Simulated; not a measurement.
The numbers below are computed, except where a source is named.
Q: Valence configurations of Np IV (all share [Rn]). Code: a radial shooting solver on a logarithmic mesh with Libxc functionals. Model: Dirac Kohn-Sham, BLYP, spin-unpolarised, spherical densities, finite nucleus; open shells fill j = l - 1/2 first; Fermi nuclear charge, rms radius 5.7436 fm. Order these by energy: 5f1 7s1 7p2; 5f3 7s1; 5f3 7p1; 5f3.5 7s0.5; 5f2 7s1 7p1; 5f1.5 6d2 7s0.5; 5f4; 5f2 7s2; 5f3.5 7p0.5; 5f3 6d1.

A: From the lowest, in eV above it: 5f4 0.000; 5f3.5 7s0.5 2.769; 5f3.5 7p0.5 5.128; 5f3 6d1 5.166; 5f3 7s1 6.512; 5f3 7p1 11.403; 5f2 7s2 17.163; 5f1.5 6d2 7s0.5 18.531; 5f2 7s1 7p1 22.397; 5f1 7s1 7p2 43.602. NIST lists [Rn] 5f4 as the ground configuration; this level of theory agrees among the configurations tried. The energies are those of spherical spin-averaged densities, not of single terms.

Cost: 10 timed runs behind this took 0.18 to 0.19 s of wall time each (median 0.19 s), on one thread (processor not recorded).
